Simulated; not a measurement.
`O[Si@H](Cl)C[Si@H](O)Cl` + `[OH][GeH2][CH2][GeH2][OH]` → 2 `[OH][GeH2][CH2][SiH](O)Cl`  (redistribution)

Gas-phase electronic energies from the program, PBE0-D4/def2-TZVP geometries. CCSD(T)/CBS is the MP2 limit (def2-TZVPP, def2-QZVPP) plus CCSD(T) − MP2 in def2-TZVPP, frozen cores. DFT in def2-TZVPP. For Ge outer-core shells are correlated without core-valence functions, which leaves a few kJ/mol of doubt a bond. Scalar relativity is left out up to krypton. Each species was taken in one conformer, which may not be the lowest.

```tsv
species	PBE0 energy (Eh)
`O[Si@H](Cl)C[Si@H](O)Cl`	-1691.16907
`[OH][GeH2][CH2][GeH2][OH]`	-4346.77388
`[OH][GeH2][CH2][SiH](O)Cl`	-3018.97306
```

**Question.** Work out ΔE.

**Answer.** ΔE = 2 × (-3018.97306) − (-1691.16907) − (-4346.77388) = -0.00317 Eh = -8.3 kJ/mol. CCSD(T)/CBS gives -7.7 kJ/mol.

Largest T1 diagnostic among the species: 0.011.

Wall times of runs on species here: PBE0-D4/def2-TZVP relaxation (3 runs), 45 s to 1.7 min each. They ran on one NVIDIA H100 GPU, with 2 threads of AMD EPYC 7R13. Shared hosts and GPUs; development build.
